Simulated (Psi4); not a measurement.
Br$_{3}$Ti, doublet, at a GFN2-xTB geometry (such geometries of metal compounds can be far from the true shape) (the multiplicity is a formal guess).

Psi4 was given this input:
```
memory 2 GB

molecule mol {
0 2
  Ti   -0.277942    0.256626    0.509917
  Br   -1.663306   -1.447197   -0.343932
  Br    0.032838    1.930198   -1.119157
  Br    1.805174   -0.644309    1.142570
}

set basis sto-3g
set reference uks
set scf_type pk
set puream true
set d_convergence 1e-8
set dft_radial_points 99
set dft_spherical_points 590

energy('pbe')
print_variables()
```

**Question.** Estimate the total energy that Psi4 with PBE/STO-3G returns for this input.

**Answer.** -8477.3880 Eh

**Question.** What nuclear repulsion energy does PBE/STO-3G give?

**Answer.** 1022.8862 Eh

**Question.** Give the dipole moment at the level PBE/STO-3G.

**Answer.** 1.03 D

**Question.** What <S^2> does PBE/STO-3G give?

**Answer.** 0.755

**Question.** Estimate the number of basis functions that PBE/STO-3G returns for this input.

**Answer.** 72

These values belong to the state on which the SCF converged, which isn't shown to be the lowest.
